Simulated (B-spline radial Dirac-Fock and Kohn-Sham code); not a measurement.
# Magnetic form factor of the 4d shell of Pu⁵²⁺

System: plutonium as Pu⁵²⁺, 1s2 2s2 2p6 3s2 3p6 3d10 4s2 4p6 4d6.

These are calculated numbers from a radial finite-basis atomic code; the model is relativistic Hartree-Fock (Dirac-Fock) wave functions, averaged over the configuration. ⟨j_K⟩ is the integral of the 4d radial density with the spherical Bessel function j_K(4πsr), s = sin θ/λ.

```csv
s (Å⁻¹),⟨j0⟩,⟨j2⟩,⟨j4⟩
0,1.0000,0.0000,0.0000
0.05,0.9981,0.0008,0.0000
0.1,0.9923,0.0031,0.0000
0.15,0.9828,0.0069,0.0000
0.2,0.9696,0.0121,0.0001
0.25,0.9529,0.0187,0.0001
0.3,0.9328,0.0265,0.0003
0.35,0.9095,0.0356,0.0005
0.4,0.8833,0.0456,0.0008
0.45,0.8543,0.0566,0.0012
0.5,0.8230,0.0683,0.0019
0.6,0.7541,0.0932,0.0037
0.7,0.6792,0.1192,0.0065
0.8,0.6007,0.1449,0.0105
0.9,0.5211,0.1690,0.0157
1,0.4428,0.1905,0.0222
1.1,0.3677,0.2085,0.0300
1.2,0.2977,0.2222,0.0388
1.4,0.1777,0.2357,0.0590
1.6,0.0888,0.2306,0.0804
```

Radial moments of the shell: ⟨r²⟩ = 0.1044, ⟨r⁴⟩ = 0.01593, ⟨r⁶⟩ = 0.003181 in powers of bohr.
